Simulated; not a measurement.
C3H7Si, charge +1, singlet, at a GFN2-xTB geometry (a state made from the parent by changing its charge); HF/3-21G.

Starting point, a job that works:

The input:
Input:
```yaml
crystal:
  periodic: [false, false, false]
  atoms:
    - {symbol: C, position_ang: [0.11008184, -1.24403197, 0.51600597]}
    - {symbol: C, position_ang: [1.21992691, -0.18829585, 0.21906911]}
    - {symbol: Si, position_ang: [-0.09074557, 1.02551324, -0.42536765]}
    - {symbol: C, position_ang: [-1.16186206, -0.46789349, 0.05310847]}
    - {symbol: H, position_ang: [0.06694008, -1.50207124, 1.56988077]}
    - {symbol: H, position_ang: [0.25692331, -2.15790036, -0.05177896]}
    - {symbol: H, position_ang: [1.96256275, -0.52504064, -0.50385796]}
    - {symbol: H, position_ang: [1.77426284, 0.12497760, 1.10343330]}
    - {symbol: H, position_ang: [-0.20921425, 2.36432469, -0.98068673]}
    - {symbol: H, position_ang: [-1.88910843, -0.30506467, 0.84817331]}
    - {symbol: H, position_ang: [-1.70080852, -0.95508292, -0.75911796]}
basis:
  gaussian:
    orbitals: 3-21G.json
hamiltonian:
  xc: hf
total_charge: 1
```
The basis file holds 3-21G in the JSON format of the Basis Set Exchange.

It converges to -404.12938 Eh.

Edit:
```diff
   xc: hf
-total_charge: 1
+total_charge: 1.5
```

**Question.** Predict the outcome of the edited job.

**Answer.** The charge isn't a whole number. The program stops before any SCF cycle: `Error: invalid value for 'total_charge': a molecule in open space takes a whole number`.

Edit:
```diff
 crystal:
-  periodic: [false, false, false]
+  periodic: [true, true, true]
   atoms:
```

**Question.** What does the program do after this edit?

**Answer.** periodic was left true beside a Gaussian basis. The program stops before any SCF cycle: `Error: YAML parse error: error: line 2 column 3: crystal: missing field 'lattice' (a structure is typed as 'lattice' and 'atoms', a molecule's as 'atoms' in Å alone, or read from a run's directory, 'checkpoint')`.

Edit:
Input:
```diff
   atoms:
-    - {symbol: C, position_ang: [0.11008184, -1.24403197, 0.51600597]}
-    - {symbol: C, position_ang: [1.21992691, -0.18829585, 0.21906911]}
-    - {symbol: Si, position_ang: [-0.09074557, 1.02551324, -0.42536765]}
-    - {symbol: C, position_ang: [-1.16186206, -0.46789349, 0.05310847]}
-    - {symbol: H, position_ang: [0.06694008, -1.50207124, 1.56988077]}
-    - {symbol: H, position_ang: [0.25692331, -2.15790036, -0.05177896]}
-    - {symbol: H, position_ang: [1.96256275, -0.52504064, -0.50385796]}
-    - {symbol: H, position_ang: [1.77426284, 0.12497760, 1.10343330]}
-    - {symbol: H, position_ang: [-0.20921425, 2.36432469, -0.98068673]}
-    - {symbol: H, position_ang: [-1.88910843, -0.30506467, 0.84817331]}
-    - {symbol: H, position_ang: [-1.70080852, -0.95508292, -0.75911796]}
+    - {symbol: C, position_ang: [0.20802453, -2.35087971, 0.97510996]}
+    - {symbol: C, position_ang: [2.30532775, -0.35582759, 0.41398062]}
+    - {symbol: Si, position_ang: [-0.17148427, 1.93793916, -0.80382836]}
+    - {symbol: C, position_ang: [-2.19560109, -0.88419055, 0.10036046]}
+    - {symbol: H, position_ang: [0.12649842, -2.83850326, 2.96664470]}
+    - {symbol: H, position_ang: [0.48551469, -4.07784068, -0.09784805]}
+    - {symbol: H, position_ang: [3.70870610, -0.99218301, -0.95215355]}
+    - {symbol: H, position_ang: [3.35287084, 0.23617344, 2.08518673]}
+    - {symbol: H, position_ang: [-0.39535763, 4.46792613, -1.85322933]}
+    - {symbol: H, position_ang: [-3.56989755, -0.57648868, 1.60281526]}
+    - {symbol: H, position_ang: [-3.21406229, -1.80484515, -1.43452504]}
 basis:
```

**Question.** What does the program do after this edit?

**Answer.** Coordinates in bohr were typed under position_ang. The run ends without an error, but with the wrong result: -402.64726 Eh against -404.12938 Eh for the correct input (930.1 kcal/mol).

Edit:
```diff
   atoms:
-    - {symbol: C, position_ang: [0.11008184, -1.24403197, 0.51600597]}
+    - {symbol: C, position: [0.11008184, -1.24403197, 0.51600597]}
```

**Question.** Predict the outcome of the edited job.

**Answer.** position was typed without its unit. The program stops before any SCF cycle: `Error: invalid value for 'crystal.atoms': an atom of a molecule in open space has symbol and position_ang alone`.

Edit:
```diff
   xc: hf
-total_charge: 1
+total_charge: 2
```

**Question.** What does the program do after this edit?

**Answer.** The charge was typed as 2. The run ends without an error, but with the wrong result: -403.53800 Eh against -404.12938 Eh for the correct input (371.1 kcal/mol). Signs: <S^2> 0.75 in place of 0.00.
